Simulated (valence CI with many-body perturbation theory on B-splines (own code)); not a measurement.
**Level structure of Ds103+**

Level of theory: relativistic CI+MBPT: five valence electrons over a frozen Dirac-Fock core [He], a basis of 11 s, 11 p, 10 d, 8 f, 5 g, 2 h functions for each j, with the one-electron correlation potential Σ1 (screened to all orders), the two-electron term Σ2, the three-electron term Σ3, Breit, model QED; selected single and double excitations, second order for the rest, scaled by the run's own slope (own B-spline code, finite nucleus).

No measured spectrum was set against this ion. As an estimate, large intervals hold to a few tenths of a per cent, small ones and those within an open d or f shell to about a per cent. Among the levels kept, up to 5000 cm⁻¹ of a level comes from second order outside the variational space, and about a tenth of that is noise between levels of different J, which matters for small intervals.

Levels 91 to 109 of 109, with energies above the lowest level, (2s^2 2p1/2^2 2p3/2) J=3/2. "Leading %" is the weight of the configuration and term that name the level; weights of strongly mixed levels are sums over their largest components and can fall short. In the jj column 3d3/2^4 stands for four electrons in 3d with j = 3/2. Lifetimes count E1, E2, E3, M1 and M2 decay at the calculated energies, and are blank where another channel may lead or the interval is too uncertain; long ones can be off by a factor of two.

```tsv
No.	Configuration	Term	J	E (Ry)	Leading %	Second component	Leading jj	Lifetime
91	2s2 2p2 5g	2G	7/2	2433.1	42	27 % 2s2 2p2 5g 4H	2s^2 2p1/2^2 5g7/2 (100 %)	1.89 fs
92	2s 2p3 3d	2P°	1/2	2434.9	51	22 % 2s 2p3 3d 4D°	2s 2p1/2^2 2p3/2 3d5/2 (100 %)	118 as
93	2s2 2p2 5g	2G	9/2	2435.7	39	17 % 2s2 2p2 5g 4F	2s^2 2p1/2^2 5g9/2 (100 %)	1.95 fs
94	2s 2p3 3d	2F°	7/2	2441.7	36	21 % 2s 2p3 3d 4D°	2s 2p1/2^2 2p3/2 3d5/2 (98 %)	290 as
95	2s 2p3 3d	2D°	5/2	2443.3	42	11 % 2s 2p3 3d 4D°	2s 2p1/2^2 2p3/2 3d5/2 (100 %)	84.5 as
96	2s 2p3 3d	2P°	3/2	2443.9	34	17 % 2s 2p3 3d 2D°	2s 2p1/2^2 2p3/2 3d5/2 (100 %)	119 as
97	2s2 2p2 6s	4P	1/2	2529.8	45	33 % 2s2 2p2 6s 2S	2s^2 2p1/2^2 6s (100 %)	2.06 fs
98	2s2 2p2 6p	2P°	1/2	2531.3	48	37 % 2s2 2p2 6p 4D°	2s^2 2p1/2^2 6p1/2 (100 %)	2.50 fs
99	2s2 2p2 6p	2P°	3/2	2556.9	37	19 % 2s2 2p2 6p 4D°	2s^2 2p1/2^2 6p3/2 (100 %)	7.73 fs
100	2s2 2p2 6d	2D	3/2	2557.9	44	31 % 2s2 2p2 6d 4F	2s^2 2p1/2^2 6d3/2 (100 %)	2.33 fs
101	2s2 2p2 6d	2D	5/2	2563.7	38	17 % 2s2 2p2 6d 4D	2s^2 2p1/2^2 6d5/2 (100 %)	946 as
102	2s2 2p2 6f	2F°	5/2	2564.1	43	29 % 2s2 2p2 6f 4G°	2s^2 2p1/2^2 6f5/2 (100 %)	1.80 fs
103	2s2 2p2 6f	2F°	7/2	2566.7	39	17 % 2s2 2p2 6f 2G°	2s^2 2p1/2^2 6f7/2 (100 %)	1.87 fs
104	2s2 2p2 6g	2G	7/2	2566.8	42	27 % 2s2 2p2 6g 4H	2s^2 2p1/2^2 6g7/2 (100 %)	3.21 fs
105	2s2 2p2 6g	2G	9/2	2568.2	39	17 % 2s2 2p2 6g 4F	2s^2 2p1/2^2 6g9/2 (100 %)	3.32 fs
106	2s2 2p2 6h	2H°	9/2	2568.2	42	26 % 2s2 2p2 6h 4I°	2s^2 2p1/2^2 6h9/2 (100 %)	5.01 fs
107	2s2 2p2 6h	2H°	11/2	2569.2	39	18 % 2s2 2p2 6h 4G°	2s^2 2p1/2^2 6h11/2 (100 %)	5.09 fs
108	2s2 2p2 7s	4P	1/2	2624.5	45	33 % 2s2 2p2 7s 2S	2s^2 2p1/2^2 7s (100 %)	3.00 fs
109	2s2 2p2 7p	2P°	1/2	2625.4	48	37 % 2s2 2p2 7p 4D°	2s^2 2p1/2^2 7p1/2 (100 %)	3.60 fs
```

Timing: the run behind this took 87 s of wall time on one thread of Arm Neoverse V1. The host was shared with other jobs.
